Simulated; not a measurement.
Question: The actinium ion Ac4+, configuration [Hg] 6p5 (the NIST ground configuration). All-electron calculation, Dirac Kohn-Sham, BLYP, spin-unpolarised, spherical densities, point nucleus; open shells are shared between the two j in proportion to 2j + 1. Program: a radial shooting solver on a logarithmic mesh with Libxc functionals. Some entries of the table are withheld. Estimate them.

orbital,occ.,eigenvalue (eV),<r^2> (bohr^2)
1s1/2,2,-106935.7,0.0002867
2s1/2,2,-19748.26,0.004250
2p1/2,2,(1),0.002950
2p3/2,4,(2),0.004120
3s1/2,2,-4949.502,0.02749
3p1/2,2,-4619.549,0.02479
3p3/2,4,-3876.897,0.03097
3d3/2,4,-3349.596,(3)
3d5/2,6,-3196.467,(4)
4s1/2,2,-1255.616,0.1287
4p1/2,2,-1108.724,0.1290
4p3/2,4,-918.4458,0.1576
4d3/2,4,-683.0784,(5)
4d5/2,6,-647.8272,(6)
4f5/2,6,-339.3667,0.1665
4f7/2,8,-330.4879,0.1713
5s1/2,2,-296.4958,(7)
5p1/2,2,-241.2314,0.6274
5p3/2,4,-198.4255,0.7684
5d3/2,4,-118.0041,(8)
5d5/2,6,-111.7899,(9)
6s1/2,2,-73.7457,2.743
6p1/2,1.66667,(10),3.382
6p3/2,3.33333,(11),4.162

Answer: 
(1) 2p1/2 eigenvalue (eV): -19019.55
(2) 2p3/2 eigenvalue (eV): -15767.27
(3) 3d3/2 <r^2> (bohr^2): 0.02334
(4) 3d5/2 <r^2> (bohr^2): 0.02500
(5) 4d3/2 <r^2> (bohr^2): 0.1587
(6) 4d5/2 <r^2> (bohr^2): 0.1680
(7) 5s1/2 <r^2> (bohr^2): 0.5705
(8) 5d3/2 <r^2> (bohr^2): 1.009
(9) 5d5/2 <r^2> (bohr^2): 1.072
(10) 6p1/2 eigenvalue (eV): -57.7993
(11) 6p3/2 eigenvalue (eV): -50.2526

Run time: the calculation behind this took 0.25 s on one thread (processor not recorded).
